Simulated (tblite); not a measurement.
C2H8N2O2Si2.
Atom-mapped SMILES: `[O:1]=[CH:2][Si@@H:3]1[NH:4][CH2:5][Si@H:6]([OH:7])[NH:8]1` (hydrogens: H9 on C2; H10 on Si3; H11 on N4; H12, H13 on C5; H14 on Si6; H15 on O7; H16 on N8)

The geometry is computed with GFN2-xTB (gas phase).

What internal coordinates does the optimisation give?

```
   bond  length (Å)   order
  O1=C2       1.205  double
 C2–Si3       1.912  single
 Si3–N4       1.711  single
  N4–C5       1.454  single
 C5–Si6       1.908  single
 Si6–O7       1.623  single
 Si6–N8       1.728  single
 Si3–N8       1.731  single
  C2–H9       1.113  single
Si3–H10       1.468  single
 N4–H11       1.008  single
 C5–H12       1.095  single
 C5–H13       1.094  single
Si6–H14       1.455  single
 O7–H15       0.955  single
 N8–H16       1.004  single
```

Orders are formal, as drawn. A selection of angles:
```
     angle  degrees
 O1–C2–Si3    123.3
 C2–Si3–N4    109.3
 C2–Si3–N8    110.5
 N4–Si3–N8     96.4
 Si3–N4–C5    117.6
 N4–C5–Si6    108.0
 C5–Si6–O7    116.2
 C5–Si6–N8     96.2
 O7–Si6–N8    113.4
Si3–N8–Si6    114.8
H11–N4–Si3    122.2
 H11–N4–C5    113.6
H15–O7–Si6    121.0
H16–N8–Si6    121.6
```

Torsions: O1–C2–Si3–N4 -129° (anticlinal); C2–Si3–N4–C5 -142° (anticlinal); Si3–N4–C5–Si6 21° (synperiplanar); N4–C5–Si6–O7 116° (anticlinal); C5–Si6–N8–Si3 -14° (synperiplanar); C2–Si3–N8–Si6 137° (anticlinal); H15–O7–Si6–C5 -59° (synclinal).

O7 (silanol oxygen) is bent (angle 121.0°). The 3 N–Si bonds span 1.711 Å (Si3–N4, drawn single) to 1.731 Å (Si3–N8, drawn single), a spread of 0.020 Å. N8 (nitrogen bridging silicon atoms) is almost planar (angles 121.6°, 121.6° and 114.8°, sum 358.0°, 0.11 Å off the plane of its three neighbours). The 5-membered ring Si3–N4–C5–Si6–N8 has internal angles of 96.2° to 117.6° (sum 533°, against 540° for a flat polygon); it is puckered, 0.12 Å rms from its mean plane, widest ring torsion 27°. Si3 (SiH silicon) has angles from 96.4° to 118.4°. Si6 (oxygen-bound silicon) has angles from 96.2° to 116.2°. N4 (silicon-bound nitrogen) has angles 122.2°, 117.6° and 113.6°, sum 353.4°, 0.20 Å off the plane of its three neighbours.

Point group: C1 (no symmetry element, even within 0.4 Å). Its GFN2-xTB frequencies are all real (lowest 44 cm⁻¹). One conformer, not necessarily the lowest (O1–C2–Si3–N4 -129°, C5–Si6–O7–H -59°, C2–Si3–N4–C5 -142°, Si3–N4–C5–Si6 21°, N4–C5–Si6–O7 116°, C5–Si6–N8–Si3 -14°). 3 starts were optimised and ended at 0.00, 0.01 and 1.97 kcal/mol (GFN2-xTB); the lowest of these is shown.

Wall times with 16 atoms in the input: GFN2-xTB harmonic vibrations run, 0.72 s; GFN2-xTB geometry optimisation, 1.3 s. They ran on one thread of Arm Neoverse V1. Each time covers all that its run computed. The hosts were shared, so the times are rough.
